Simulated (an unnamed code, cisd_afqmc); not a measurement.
Species: GeH$_{3}$Br, charge 0, singlet. GeH3Br (bromogermane, SMILES [GeH3][Br]).
B3LYP-D3(BJ)/def2-TZVP minimum from the unnamed code:
```
Ge
H 1 1.5327
H 1 1.5327 2 111.72
H 1 1.5327 2 111.72 3 -125.97
Br 1 2.3318 2 107.12 3 117.02
```
Charge 0, spin multiplicity 1.

Total energies in cc-pVDZ, 14 correlated electrons, 28 frozen orbitals. Radicals and triplets start from unrestricted determinants; spin-orbit coupling is neglected. Cores are frozen in correlated methods (noble-gas shells, and filled d and f shells in the p block). No relativity. AFQMC/CISD: phaseless, guided by CISD from CCSD amplitudes; bars are statistical, one sigma. Outlying blocks are dropped, and bars are widened where a walk drifts. Over all cases where full CI ran beside it in this data, AFQMC minus full CI had a median of +0.1 mEh and passed +0.4 mEh in a tenth of the cases. Spin-orbit terms, left out, reach several kcal/mol for Br and I, and more for heavier atoms.

The bar of a AFQMC/CISD walk is widened from 0.25 to 0.33 mEh, since its error had not levelled off in the blocking analysis, or few joins of blocks were possible.

| method | program | energy (Eh) | minus CCSDTQ (mEh) |
|---|---|---|---|
| HF | unnamed code | -4649.50163 | 253.70 |
| MP2 | unnamed code | -4649.71641 | 38.92 |
| CCSD | unnamed code | -4649.74946 | 5.88 |
| CCSD(T) | unnamed code | -4649.75425 | 1.08 |
| CCSDT(Q) | unnamed code | -4649.75532 | 0.01 |
| CCSDTQ | unnamed code | -4649.75533 | 0.00 |
| AFQMC/CISD | cisd_afqmc | -4649.7552 ± 0.0003 | 0.1 ± 0.3 |

Rough core times of the unnamed code's runs on a shared machine: CCSD(T) under 20 s, CCSDT(Q) 30 s, CCSDTQ 20 min.
